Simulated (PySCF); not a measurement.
**Mayer bond orders and bond lengths**

Compound: Ga(py)Et3, C11H20GaN.
Structure used (PBE0-D3(BJ)/def2-SVP), in Å, numbered top down from 1:
```xyz
33
C11H20GaN angstrom
Ga     0.0233   -0.2290   -0.9612
N      0.0794   -0.1419    1.1884
C     -0.9359    0.4002    1.8662
C     -0.9641    0.4350    3.2560
C      0.1051   -0.1140    3.9596
C      1.1621   -0.6761    3.2473
C      1.1082   -0.6678    1.8581
H     -1.7455    0.8198    1.2636
H     -1.8129    0.8870    3.7717
H      0.1156   -0.1025    5.0520
H      2.0215   -1.1157    3.7563
H      1.9116   -1.0910    1.2495
C      1.9880   -0.2106   -1.3686
C      2.2734    0.1362   -2.8293
H      2.4402   -1.1905   -1.1289
H      2.4878    0.5242   -0.7111
H      3.3519    0.1642   -3.0652
H      1.8168   -0.5934   -3.5192
H      1.8616    1.1231   -3.0999
C     -0.9540    1.4782   -1.3477
C     -0.2508    2.7383   -0.8526
H     -1.9904    1.4348   -0.9640
H     -1.0712    1.5251   -2.4458
H     -0.7824    3.6689   -1.1198
H     -0.1350    2.7448    0.2453
H      0.7675    2.8202   -1.2677
C     -0.9730   -1.9516   -1.1840
C     -2.3770   -1.9735   -0.5896
H     -0.3632   -2.7682   -0.7573
H     -1.0216   -2.1640   -2.2674
H     -2.9052   -2.9290   -0.7571
H     -2.3634   -1.8133    0.5029
H     -3.0129   -1.1796   -1.0163
```

Bond orders from the PBE0/pcSseg-1 (pcSseg-2 on Ga) density (PySCF). Geometry: PBE0-D3(BJ)/def2-SVP, one conformer, isolated molecule. The calculation is non-relativistic, for gallium too.

(1) Set the Mayer orders of the bonds between heavy atoms beside their lengths.

## Answers

(1) 
| bond | length (Å) | Mayer order |
| --- | --- | --- |
| Ga1–N2 | 2.152 | 0.200 |
| Ga1–C13 | 2.007 | 0.949 |
| Ga1–C20 | 2.005 | 0.932 |
| Ga1–C27 | 2.002 | 0.975 |
| N2–C3 | 1.336 | 1.344 |
| N2–C7 | 1.335 | 1.350 |
| C3–C4 | 1.390 | 1.415 |
| C4–C5 | 1.393 | 1.416 |
| C5–C6 | 1.393 | 1.413 |
| C6–C7 | 1.390 | 1.413 |
| C13–C14 | 1.528 | 1.055 |
| C20–C21 | 1.526 | 1.051 |
| C27–C28 | 1.525 | 1.054 |

Bonds between the same two heavy elements. C–Ga: lowest Ga1–C20 (0.932, 2.005 Å), highest Ga1–C27 (0.975, 2.002 Å). C–N: all 2 within 0.02 of one another (1.344 to 1.350). C–C: lowest C20–C21 and C27–C28 (1.051, 1.526 Å), highest C4–C5, C3–C4, C5–C6 and 1 more (1.416, 1.393 Å). Bonds named together lie within 0.004.

Question: And the bonds to hydrogen?

Answer: C–H: 0.92 to 0.97 (20 bonds).

Question: Sum the orders of all bonds at each heavy atom with more than one neighbour.

Answer: Ga1 3.056, N2 2.894, C3 3.697, C4 3.792, C5 3.796, C6 3.787, C7 3.703, C13 3.849, C14 3.931, C20 3.834, C21 3.936, C27 3.861, C28 3.934. Orders between atoms that aren't bonded are not in these sums.

Mayer orders depend on the basis set.

The run behind these numbers computed NMR shieldings as well. Hardware: Intel Xeon 6975P-C, 2 threads, no GPU, on a shared host. Cost: 1.9 min wall, 4.3 min CPU (grids of density and orbitals included), 3.1 GiB resident at most.
